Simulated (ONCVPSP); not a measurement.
## Pseudopotential generation for Lu (Z = 71): ONCV, PBEsol, fully relativistic.

lutetium (Lu), optimised norm-conserving Vanderbilt (ONCV), made with ONCVPSP 4.0.1 (PBEsol, fully relativistic). Core [Kr] 4d10, reference 4f14 5s2 5p6 5d1 6s1.75 6p0.25. Waves: 5s+6s: rc 1.60 bohr, ncon 4, nbas 8, qcut 8.9 1/bohr, 2 projectors; 5p+6p: rc 2.55 bohr, ncon 4, nbas 9, qcut 5.3 1/bohr, 2 projectors; 5d: rc 2.15 bohr, ncon 5, nbas 9, qcut 5.1 1/bohr, 2 projectors, debl 3.3 Ha; 4f: rc 0.55 bohr, ncon 4, nbas 8, qcut 20.2 1/bohr, 2 projectors, debl 4 Ha. Local part: polynomial inside 0.50 bohr (lpopt 5, dvloc0 3 Ha). Core correction: none.

Open shells are filled in proportion to 2j + 1.

All-electron outer shells of the reference configuration (PBEsol, scalar-relativistic, ld1.x):

```json
{"shell": "4p", "level (eV)": "-358.19", "outermost node (bohr)": "0.25", "outermost maximum (bohr)": "0.47"}
{"shell": "4d", "level (eV)": "-192.14", "outermost node (bohr)": "0.23", "outermost maximum (bohr)": "0.48"}
{"shell": "5s", "level (eV)": "-61.47", "outermost node (bohr)": "0.57", "outermost maximum (bohr)": "1.04"}
{"shell": "5p", "level (eV)": "-32.06", "outermost node (bohr)": "0.61", "outermost maximum (bohr)": "1.19"}
{"shell": "4f", "level (eV)": "-10.03", "outermost node (bohr)": "–", "outermost maximum (bohr)": "0.47"}
{"shell": "6s", "level (eV)": "-4.90", "outermost node (bohr)": "1.41", "outermost maximum (bohr)": "3.04"}
{"shell": "5d", "level (eV)": "-2.05", "outermost node (bohr)": "0.68", "outermost maximum (bohr)": "1.84"}
{"shell": "6p", "level (eV)": "-1.50", "outermost node (bohr)": "1.73", "outermost maximum (bohr)": "4.26"}
```

**Question.** Does the generator finish with these settings?

**Answer.** No. ONCVPSP 4.0.1 stopped with "ERROR pspot: first pseudo wave function has node, program will stop": the optimised pseudo-wave of the first projector has a node, so the radial equation cannot be inverted for a potential. It happened in the s channel.

Run time: the ONCVPSP run behind this lasted 0.43 s of wall time on one thread (processor not recorded).
